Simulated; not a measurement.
Values are calculated unless marked as measured or tabulated.
The protactinium ion Pa45+, 46 electrons, occupied as [Kr] 4d10.

Code: a radial shooting solver on a logarithmic mesh with Libxc functionals. Model: non-relativistic Kohn-Sham, LB94 model potential, spin-polarised, spherical densities, point nucleus; relativity is left out, which matters for an element this heavy.

Energy parts (eV):
kinetic: 645916.49
electron-nucleus: -1431636.43
Hartree: 149655.80
(The LB94 potential has no energy functional, so no total or exchange-correlation energy is given.)

Orbitals (lengths in bohr, moments of r in powers of bohr; <r^-3> diverges for s and p1/2; r(max) is where P^2 peaks):
1s: occ. 2; eigenvalue (eV) -100457.3; <r^4> 3.414e-07; <1/r> 90.48; r(max) 0.01103
2s: occ. 2; eigenvalue (eV) -19082.95; <r^4> 0.00005350; <1/r> 21.44; r(max) 0.05969
2p: occ. 6; eigenvalue (eV) -18528.09; <r^4> 0.00003315; <1/r> 21.50; r(max) 0.04619; <r^-3> 27290
3s: occ. 2; eigenvalue (eV) -6289.589; <r^4> 0.001639; <1/r> 8.528; r(max) 0.1608
3p: occ. 6; eigenvalue (eV) -6023.867; <r^4> 0.001417; <1/r> 8.490; r(max) 0.1507; <r^-3> 6291
3d: occ. 10; eigenvalue (eV) -5528.089; <r^4> 0.0009013; <1/r> 8.414; r(max) 0.1175; <r^-3> 1137
4s: occ. 2; eigenvalue (eV) -2833.589; <r^4> 0.02435; <1/r> 4.159; r(max) 0.3373
4p: occ. 6; eigenvalue (eV) -2711.147; <r^4> 0.02395; <1/r> 4.110; r(max) 0.3322; <r^-3> 1943
4d: occ. 10; eigenvalue (eV) -2489.453; <r^4> 0.02209; <1/r> 4.017; r(max) 0.3154; <r^-3> 339.6
5s: occ. 0; eigenvalue (eV) -1622.981; <r^4> 0.1987; <1/r> 2.425; r(max) 0.6051
5p: occ. 0; eigenvalue (eV) -1563.805; <r^4> 0.2050; <1/r> 2.392; r(max) 0.6076; <r^-3> 824.2

The highest occupied level is 4d at -2489.5 eV. Summed over all electrons, <r^2> = 2.796 bohr^2, which gives a Langevin (diamagnetic) susceptibility term of -2.21 x 10^-6 cm^3/mol. The density falls to 0.001 e/bohr^3 at r = 0.94 bohr. The electron density at the nucleus is 5.438e+05 e/bohr^3. For comparison, the ionisation energy in NIST's Atomic Spectra Database is 2483 eV (theoretical). In exact Kohn-Sham theory the highest level is minus the ionisation energy, but local and semilocal functionals leave it too shallow, through self-interaction and a potential that decays too fast; potentials with the right tail come closer.

Cost: the calculation behind this needed 0.16 s on one thread (processor not recorded).
